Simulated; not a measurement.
All-electron atom: Ac51+ in [Kr] 4d2.

Method: Dirac Kohn-Sham, PBE, spin-unpolarised, spherical densities, finite nucleus; open shells fill j = l - 1/2 first; Fermi nuclear charge, rms radius 5.6697 fm; computed with a radial shooting solver on a logarithmic mesh with Libxc functionals.

Energy parts (eV):
part                       energy
total                  -649562.07
kinetic                 791660.94
electron-nucleus      -1559181.08
Hartree                 127270.44
exchange-correlation     -9312.38

Orbitals (lengths in bohr, moments of r in powers of bohr):
| orbital | occ. | eigenvalue (eV) | <r^4> |
|---|---|---|---|
| 1s1/2 | 2 | -109425.1 | 2.337e-07 |
| 2s1/2 | 2 | -22352.30 | 0.00003210 |
| 2p1/2 | 2 | -21647.60 | 0.00001851 |
| 2p3/2 | 4 | -18394.52 | 0.00003313 |
| 3s1/2 | 2 | -7478.206 | 0.001085 |
| 3p1/2 | 2 | -7163.483 | 0.0009191 |
| 3p3/2 | 4 | -6398.373 | 0.001379 |
| 3d3/2 | 4 | -5901.621 | 0.0008637 |
| 3d5/2 | 6 | -5742.215 | 0.0009704 |
| 4s1/2 | 2 | -3481.682 | 0.01598 |
| 4p1/2 | 2 | -3341.805 | 0.01552 |
| 4p3/2 | 4 | -3090.996 | 0.02095 |
| 4d3/2 | 2 | -2874.743 | 0.01885 |
| 4d5/2 | 0 | -2822.515 | 0.02038 |

The highest occupied level is 4d3/2 at -2874.7 eV. The electron density at the nucleus is 4.85e+06 e/bohr^3.

Cost: the run behind this took 0.1 s on one thread (processor not recorded).
